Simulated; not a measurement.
Bk2+, configuration [Rn] 5f9.

Method: Dirac Kohn-Sham, LDA (Slater exchange, Perdew-Wang correlation), spin-unpolarised, spherical densities, finite nucleus; open shells fill j = l - 1/2 first; Fermi nuclear charge, rms radius 5.82 fm (estimated from 0.836 A^(1/3) + 0.57 fm); computed with a radial shooting solver on a logarithmic mesh with Libxc functionals.

Energy parts (eV):
part                       energy
total                  -875737.77
kinetic                1103778.15
electron-nucleus      -2288698.31
Hartree                 323130.39
exchange-correlation    -13948.00

Orbitals (lengths in bohr, moments of r in powers of bohr; r(max) is where P^2 peaks):
orbital  occ.  eigenvalue (eV)   <1/r>    r(max)  small-component weight
1s1/2       2        -131617.7   134.9  0.007368                1.44e-01
2s1/2       2        -25101.41   34.55   0.04474                3.43e-02
2p1/2       2        -24289.53   34.59   0.03138                3.46e-02
2p3/2       4        -19298.61   24.23   0.04099                2.86e-02
3s1/2       2        -6451.790   12.49    0.1267                1.19e-02
3p1/2       2        -6072.709   12.42    0.1167                1.19e-02
3p3/2       4        -4906.983   9.673    0.1357                1.01e-02
3d3/2       4        -4302.606   9.580    0.1038                9.98e-03
3d5/2       6        -4073.324   9.057    0.1088                9.55e-03
4s1/2       2        -1701.843   5.365    0.2811                4.40e-03
4p1/2       2        -1526.645   5.263    0.2763                4.31e-03
4p3/2       4        -1214.405   4.315    0.3125                3.62e-03
4d3/2       4        -934.8778   4.143    0.2994                3.41e-03
4d5/2       6        -878.5386   3.958    0.3095                3.25e-03
4f5/2       6        -509.9587   3.712    0.2596                2.91e-03
4f7/2       8        -494.6272   3.643    0.2640                2.84e-03
5s1/2       2        -396.4636   2.424    0.5753                1.50e-03
5p1/2       2        -325.2573   2.315    0.5882                1.40e-03
5p3/2       4        -246.2450   1.953    0.6617                1.14e-03
5d3/2       4        -141.5467   1.733    0.7052                9.34e-04
5d5/2       6        -129.8064   1.659    0.7288                8.77e-04
6s1/2       2         -68.2397   1.007     1.215                3.58e-04
6p1/2       2         -47.3797  0.8911     1.320                2.85e-04
6p3/2       4         -35.1483  0.7357     1.534                2.03e-04
5f5/2       6         -18.2892   1.115    0.8918                4.29e-04
5f7/2       3         -16.8260   1.078    0.9109                4.05e-04
7s1/2       0         -15.2656  0.3816     2.979                5.87e-05
6d3/2       0         -13.8010  0.4838     2.127                8.45e-05
6d5/2       0         -13.0483  0.4595     2.236                7.61e-05

The highest occupied level is 5f7/2 at -16.826 eV. The density falls to 0.001 e/bohr^3 at r = 3.63 bohr.

The run behind this took 0.28 s on one thread (processor not recorded).
